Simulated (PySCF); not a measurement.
# `C[C@H]1C[C@H]([SiH2][SiH3])C1`, C5H14Si2

Geometry:
| atom | x (Å) | y (Å) | z (Å) |
| --- | --- | --- | --- |
| C1 | -2.855 | 0.403 | -1.035 |
| C2 | -1.575 | 0.466 | -0.221 |
| C3 | -1.261 | -0.744 | 0.672 |
| C4 | 0.180 | -0.750 | 0.129 |
| Si5 | 1.483 | -0.052 | 1.328 |
| Si6 | 3.531 | 0.141 | 0.281 |
| C7 | -0.256 | 0.231 | -0.974 |
| H8 | -3.724 | 0.433 | -0.381 |
| H9 | -2.912 | 1.244 | -1.724 |
| H10 | -2.893 | -0.519 | -1.613 |
| H11 | -1.547 | 1.398 | 0.349 |
| H12 | -1.373 | -0.590 | 1.744 |
| H13 | -1.828 | -1.629 | 0.385 |
| H14 | 0.498 | -1.723 | -0.254 |
| H15 | 1.487 | -0.946 | 2.499 |
| H16 | 0.974 | 1.236 | 1.828 |
| H17 | 3.843 | -1.005 | -0.580 |
| H18 | 4.621 | 0.236 | 1.254 |
| H19 | 3.636 | 1.330 | -0.571 |
| H20 | -0.411 | -0.253 | -1.938 |
| H21 | 0.372 | 1.109 | -1.127 |

Theory: GIAO OPBE/MINI magnetisability, rotational g tensor and spin-rotation constants, non-relativistic, gas phase in PySCF 2.14.0. Geometry: GFN2-xTB.

**Question.** Give the nuclear spin-rotation constants along the inertial axes (H = +C I·J) beside the isotropic shieldings.

**Answer.** Rotational constants 4.4664, 0.7610, 0.7018 GHz. A star marks the isotopologue with that one atom substituted, in its own axes.
```csv
atom,isotope,Caa (kHz),Cbb (kHz),Ccc (kHz),mean (kHz),σ (ppm)
H8,1H,-0.340,-0.043,-0.085,-0.156,29.6
H9,1H,-0.584,-0.020,-0.068,-0.224,29.6
H10,1H,-0.592,-0.101,0.003,-0.230,30.0
H11,1H,-0.567,-0.095,0.016,-0.215,28.4
H12,1H,-0.573,-0.014,-0.068,-0.218,29.1
H13,1H,-0.386,-0.097,-0.017,-0.167,28.7
H14,1H,-0.546,-0.098,0.007,-0.213,29.0
H15,1H,-0.531,0.004,-0.077,-0.201,28.2
H16,1H,-0.496,-0.093,0.007,-0.194,28.3
H17,1H,-0.569,-0.086,-0.001,-0.219,29.1
H18,1H,-0.098,-0.077,-0.083,-0.086,29.0
H19,1H,-0.568,-0.021,-0.061,-0.217,29.0
H20,1H,-0.529,-0.053,-0.037,-0.206,28.8
H21,1H,-0.414,-0.068,-0.046,-0.176,29.3
C1,13C*,0.387,0.074,0.064,0.175,195.8
C2,13C*,0.445,0.048,0.070,0.188,198.7
C3,13C*,0.369,0.089,0.077,0.178,188.6
C4,13C*,0.390,0.037,0.048,0.158,212.1
Si5,29Si*,-0.644,-0.161,-0.133,-0.313,715.3
Si6,29Si*,-0.567,-0.096,-0.072,-0.245,767.1
```
For the geometry as given, no vibrational averaging.

Time and hardware: the PySCF run behind this (21 atoms in its input) took 13 s on one thread of Arm Neoverse V2, with a peak memory of 0.43 GiB. The host was shared, so the time is rough.
